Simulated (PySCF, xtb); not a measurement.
In(Cl)(OH)(OMe) (CH4ClInO2), SMILES C[O][In]([OH])[Cl]. One conformer was computed; it need not be the lowest.

Harmonic wavenumbers (cm⁻¹) from GFN2-xTB in xtb at its own minimum, in rising order: 57, 64, 67, 107, 130, 215, 270, 298, 373, 423, 694, 1015, 1118, 1128, 1392, 1447, 1460, 2903, 2911, 2932, 3641.

### Question
What does PBE0-D3(BJ)/def2-SVP run with PySCF give at its own minimum? (An estimate is asked for; the answer gives what the named calculation found.)

### Answer
34, 74, 83, 108, 149, 230, 291, 373, 549, 619, 837, 1143, 1171, 1185, 1468, 1470, 1480, 2995, 3069, 3101, 3883. Paired by order, the mean absolute difference is 82 cm⁻¹ and the zero-point energies are 32.4 and 34.8 kcal/mol.
